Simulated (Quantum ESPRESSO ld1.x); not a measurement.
All-electron atom: Np+ in [Rn] 5f4 6d2 (not the ground configuration).

Calculated with ld1.x of Quantum ESPRESSO 7.5: Dirac Kohn-Sham, relativistic LDA (MacDonald-Vosko exchange, VWN5 correlation), spin-unpolarised, spherical densities, point nucleus; open shells are shared between the two j in proportion to 2j + 1.

Energy parts (hartree):
part                     energy
total                 -28794.21
kinetic                35381.92
electron-nucleus      -74486.03
Hartree                10712.35
exchange-correlation    -402.45

Orbitals (lengths in bohr, moments of r in powers of bohr; r(90%) holds 90 % of the orbital's charge):
orbital     occ.  eigenvalue (hartree)  r(90%)   <1/r>
1s1/2          2              -4336.52  0.0250   124.8
2s1/2          2              -814.124  0.0884   31.60
2p1/2          2              -785.362  0.0765   31.45
2p3/2          4              -639.184  0.0902   23.00
3s1/2          2              -206.559   0.215   11.49
3p1/2          2              -193.506   0.207   11.37
3p3/2          4              -159.680   0.232   9.132
3d3/2          4              -139.172   0.207   9.044
3d5/2          6              -132.308   0.215   8.595
4s1/2          2              -53.1210   0.452   4.928
4p1/2          2              -47.2223   0.455   4.813
4p3/2          4              -38.3382   0.506   4.038
4d3/2          4              -28.9768   0.513   3.864
4d5/2          6              -27.3394   0.528   3.706
4f5/2          6              -14.9680   0.534   3.448
4f7/2          8              -14.5352   0.542   3.388
5s1/2          2              -12.0492   0.924   2.199
5p1/2          2              -9.73438   0.968   2.086
5p3/2          4              -7.58691    1.08   1.796
5d3/2          4              -4.20270    1.23   1.576
5d5/2          6              -3.88154    1.27   1.516
5f5/2    1.71429              -0.36732    2.26  0.9733
5f7/2    2.28571              -0.33170    2.35  0.9445
6s1/2          2              -2.00669    2.05  0.9263
6p1/2          2              -1.33373    2.33  0.8183
6p3/2          4              -0.98420    2.70  0.6942
6d3/2        0.8              -0.28344    4.48  0.4403
6d5/2        1.2              -0.26222    4.72  0.4164

The highest occupied level is 6d5/2 at -7.135 eV. The density falls to 0.001 e/bohr^3 at r = 4.52 bohr.

The calculation behind this needed 2.6 s (wall time) on one thread (processor not recorded).
